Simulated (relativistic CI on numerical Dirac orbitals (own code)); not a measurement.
# Md²⁷⁺: sensitivity of the levels to the model

Base calculation: Dirac-Coulomb-Breit CI, orbitals from a KLI potential per configuration, model QED (radiative potential, 1s self-energy scaled to tabulated hydrogen-like ionisation energies), unscaled Slater integrals.

Configurations in the expansion (outside the closed core [Kr] 4d10 4f14): 5s2.5p6.5d6, 5s2.5p6.5d5.5f, 5s2.5p5.5d7, 5s2.5p4.5d8, 5s2.5p6.5d5.6s, 5s2.5p6.5d5.5g, 5s.5p6.5d7, 5s2.5p6.5d5.6p, 5s2.5p6.5d4.5f.6s, 5s2.5p6.5d4.6s2, 5p6.5d8, 5s2.5p6.5d5.6d, 5s2.5p6.5d5.7s, 5s.5p6.5d6.6s, 5s.5p6.5d5.6s2, 5p6.5d7.6s. Levels of other configurations are missing.

Variants: (1) valence Slater integrals scaled by 0.9; (2) Breit term removed; (3) only the first configuration. Shifts of the energy above 5s2.5p6.5d6 3F_4, in cm⁻¹, for the lowest level and the first level of each name with at least 55 % of one term (blank where a level changes its place among those of its configuration and J or its character, or is not in the variant):

```csv
Level,Base,Δ(1),Δ(2),Δ(3)
5s2.5p6.5d6 3F_4,0,0,0,0
5s2.5p6.5d6 5D_3,138378,+1712,+2416,-1202
5s2.5p6.5d6 3G_5,163421,-1211,+2658,-1709
5s2.5p6.5d6 3H_6,166289,-1574,+2824,-3041
5s2.5p6.5d6 3P_1,204686,-4447,+2356,+4323
5s2.5p6.5d6 3F_3,211495,-5478,+2468,+3915
5s2.5p6.5d6 5D_2,290525,+1806,+4796,-946
5s2.5p6.5d6 5D_0,296130,+1137,+4700,-124
5s2.5p6.5d6 3H_5,318568,-1129,+5188,-2360
5s2.5p6.5d6 1I_6,329270,-2351,+5371,-3356
5s2.5p6.5d6 1D_2,411585,-9974,+4902,+7447
5s2.5p6.5d6 1S_0,447379,-12841,+4884,+10441
5s2.5p5.5d7 5G°_6,1165656,+9020,+4956,
5s2.5p5.5d7 3P°_0,1184958,+6913,+4527,
5s2.5p5.5d7 5G°_5,1317688,+9338,+7315,
```

At this charge energies of transitions that change n are usually good to better than 1 %, and those within a shell (Δn = 0) to a few per cent. Terms inside the open d or f shell come out 10 to 20 % too wide with unscaled integrals.

Ionisation energy from the two ground configurations alone: base 793.996 eV; Breit term removed 794.322 eV. The NIST ASD value (theoretical) is 794 eV.

LS names give the leading component of a level, which can be under half, so a name can repeat, a term be missing and a line seem to break the LS rules.

Time and hardware: 4 timed runs behind this took 0.12 to 2.8 s of wall time each, on one thread (processor not recorded).
